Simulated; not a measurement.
Task: The californium ion Cf3+ is in [Rn] 5f(5/2: 6, 7/2: 3). Calculated with a radial shooting solver on a logarithmic mesh with Libxc functionals: Dirac Kohn-Sham, relativistic LDA (MacDonald-Vosko exchange, VWN5 correlation), spin-unpolarised, spherical densities, finite nucleus; Fermi nuclear charge, rms radius of each element as measured or else 0.836 A^(1/3) + 0.57 fm. Sub-shells are occupied by j as written (lower j first in brackets). One electron is removed from 6p3/2, 5f5/2, 6p1/2, 5f7/2 in turn, with full relaxation. Which removal costs least, and what does each cost?

Result: 5f7/2 39.855 eV; 5f5/2 41.708 eV; 6p3/2 54.512 eV; 6p1/2 68.906 eV. The 5f7/2 electron leaves first.

Cost: 5 timed runs behind this took 0.43 to 0.57 s of wall time each (median 0.48 s), on one thread (processor not recorded).
